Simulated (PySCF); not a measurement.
Species: C₃H₉BO.
Bonds: B1–C2, C2–C3, C3–O4, O4–C5. Hydrogens: H6, H7 on B1; H8, H9 on C2; H10, H11 on C3; H12, H13, H14 on C5.

Theory: PBE0-D3(BJ)/def2-SVP geometry optimisation, gas phase (PySCF).

**Question.** List the bond lengths, angles and torsions at this level.

**Answer.** 
```csv
bond,length (Å),order
B1–C2,1.554,single
C2–C3,1.511,single
C3–O4,1.398,single
O4–C5,1.391,single
"B1–H6, B1–H7",1.212,single
"C2–H8, C2–H9",1.109,single
"C3–H10, C3–H11",1.111,single
C5–H12,1.099,single
"C5–H13, C5–H14",1.109,single
```

Bonds in one row agree within 0.01 Å and their mean is given. Orders are formal, as drawn. A selection of angles:
```csv
angle,degrees
C2–B1–H6,122.3
C2–B1–H7,119.5
H6–B1–H7,118.2
B1–C2–C3,118.0
B1–C2–H8,107.8
C3–C2–H8,110.1
H8–C2–H9,102.6
C2–C3–O4,109.6
C2–C3–H10,110.1
O4–C3–H10,110.4
H10–C3–H11,106.0
C3–O4–C5,113.5
O4–C5–H12,108.1
O4–C5–H13,112.1
H12–C5–H13,108.4
```

Torsions: B1–C2–C3–O4 179° (antiperiplanar); C2–C3–O4–C5 180° (antiperiplanar).

Of the pairs four or more bonds apart, H10···H14 is among the closest relative to their van der Waals radii: 2.43 Å, 101 % of the sum of Bondi's values. B1 (three-coordinate boron) is planar (angles 122.3°, 119.5° and 118.2°, sum 360.0°, 0.00 Å off the plane of its three neighbours). The 5 heavy atoms lie in one plane (0.004 Å rms).

Point group: Cs (every atom within 0.08 Å of its image). No frequency check. The numbers are those of one conformer (H–B1–C2–C3 0° and 180°, B1–C2–C3–O4 179°, C2–C3–O4–C5 180°).

The run took 50 s wall on one thread of an Arm Neoverse N1, no GPU, shared host with 64 logical CPUs at a one-minute load of 61, and the process peaked at 0.47 GiB of memory. This is the geometry optimisation.
